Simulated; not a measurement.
No+, configuration [Rn] 5f14 7s1 (the NIST ground configuration). Calculated with a radial shooting solver on a logarithmic mesh with Libxc functionals: Dirac Kohn-Sham, B86b exchange with PBE correlation, spin-unpolarised, spherical densities, finite nucleus; Fermi nuclear charge, rms radius 5.9 fm (estimated from 0.836 A^(1/3) + 0.57 fm).

Unscreened Slater integrals over Kohn-Sham orbitals (hartree). Large and small components are both included. Empty in this configuration: 6d3/2.

| integral | value |
|---|---|
| F0(7s1/2,7s1/2) | 0.26440 |
| F0(7s1/2,5f7/2) | 0.33574 |
| G3(7s1/2,5f7/2) | 0.018122 |
| F0(7s1/2,5f5/2) | 0.33681 |
| G3(7s1/2,5f5/2) | 0.016462 |
| F0(7s1/2,6p3/2) | 0.32293 |
| G1(7s1/2,6p3/2) | 0.044379 |
| F0(7s1/2,6d3/2) | 0.28223 |
| G2(7s1/2,6d3/2) | 0.11967 |
| F0(5f7/2,5f7/2) | 0.85237 |
| F2(5f7/2,5f7/2) | 0.41508 |
| F4(5f7/2,5f7/2) | 0.26925 |
| F6(5f7/2,5f7/2) | 0.19720 |
| F0(5f7/2,5f5/2) | 0.86895 |
| F2(5f7/2,5f5/2) | 0.42413 |
| F4(5f7/2,5f5/2) | 0.27548 |
| G2(5f7/2,5f5/2) | 0.42331 |
| G4(5f7/2,5f5/2) | 0.27506 |
| G6(5f7/2,5f5/2) | 0.20161 |
| F0(5f7/2,6p3/2) | 0.63226 |
| F2(5f7/2,6p3/2) | 0.26068 |
| G2(5f7/2,6p3/2) | 0.16126 |
| G4(5f7/2,6p3/2) | 0.11874 |
| F0(5f7/2,6d3/2) | 0.40696 |
| F2(5f7/2,6d3/2) | 0.11036 |
| G3(5f7/2,6d3/2) | 0.044793 |
| G5(5f7/2,6d3/2) | 0.032982 |
| F0(5f5/2,5f5/2) | 0.88635 |
| F2(5f5/2,5f5/2) | 0.43414 |
| F4(5f5/2,5f5/2) | 0.28248 |
| F0(5f5/2,6p3/2) | 0.63867 |
| F2(5f5/2,6p3/2) | 0.25747 |
| G2(5f5/2,6p3/2) | 0.15208 |
| G4(5f5/2,6p3/2) | 0.11311 |
| F0(5f5/2,6d3/2) | 0.40880 |
| F2(5f5/2,6d3/2) | 0.10638 |
| G1(5f5/2,6d3/2) | 0.055922 |
| G3(5f5/2,6d3/2) | 0.040532 |
| F0(6p3/2,6p3/2) | 0.54751 |
| F2(6p3/2,6p3/2) | 0.29702 |
| F0(6p3/2,6d3/2) | 0.38473 |
| F2(6p3/2,6d3/2) | 0.16856 |
| G1(6p3/2,6d3/2) | 0.18571 |
| G3(6p3/2,6d3/2) | 0.11334 |
| F0(6d3/2,6d3/2) | 0.31310 |
| F2(6d3/2,6d3/2) | 0.15632 |

Cost: the run behind this took 0.21 s (wall time) on one thread (processor not recorded).
